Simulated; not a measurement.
Gas-phase electronic energies from the program, PBE0-D4/def2-TZVP geometries. CBS: MP2 limit from def2 TZ/QZ plus the TZ coupled-cluster correction, frozen cores. This one scheme is used for every species. Functionals use def2-TZVPP. For As outer-core shells are correlated without core-valence functions, which leaves a few kJ/mol of doubt a bond. Scalar relativity is left out up to krypton. Each species was taken in one conformer, which may not be the lowest.

Consider the formal exchange of groups at the As–C bond: `[SiH3]C[AsH2]` + `N[SiH2]C=O` → `N[SiH]([AsH2])C=O` + `C[SiH3]`.

CCSD(T)/CBS gives -61.7 kJ/mol.

(1) Another level gave -71.0 kJ/mol. Which?
A. PBE-D4/def2-TZVPP
B. CCSD/def2-TZVPP
C. BLYP-D4/def2-TZVPP
D. RPA@PBE/def2-TZVPP

Largest T1 diagnostic among the species: 0.014.

## Answers

(1) A. PBE-D4 -71.0, CCSD/def2-TZVPP -57.8, BLYP-D4 -65.4, RPA@PBE/def2-TZVPP -53.3 kJ/mol.

Leaving LDA and LC-ωPBE aside and taking each functional with its dispersion term where it has one, the values, not all of them listed here, spread over 9.9 kJ/mol, from PBE-D4 to ωB97X-V. LDA lies +3.7 kJ/mol from PBE without D4. At CCSD(T), def2-SVP lies +3.5 kJ/mol from the extrapolated value and def2-TZVPP +3.0 kJ/mol. From BLYP to BHLYP (50 % exact exchange), in def2-TZVPP and without D4, ΔE moves by +5.0 kJ/mol.

CCSD(T)/CBS has its own doubt, a few kJ/mol and more with outer-core shells, so smaller differences from it don't rank the levels.

Wall-clock times of runs on species here (8 to 11 atoms): BLYP-D4/def2-TZVPP single point (4 runs), 0.65 to 3.1 s each; PBE0-D4/def2-TZVPP single point (4 runs), 0.7 to 5.5 s each; wB97X-V/def2-TZVPP single point (4 runs), 2.1 to 13 s each; PBE0-D4/def2-TZVP vibrational analysis (4 runs), 18 s to 3.8 min each. They ran on 2 to 4 threads of Arm Neoverse V1 or Arm Neoverse V2 (where recorded). Some hosts were shared, so the times are rough. The program was a development build.
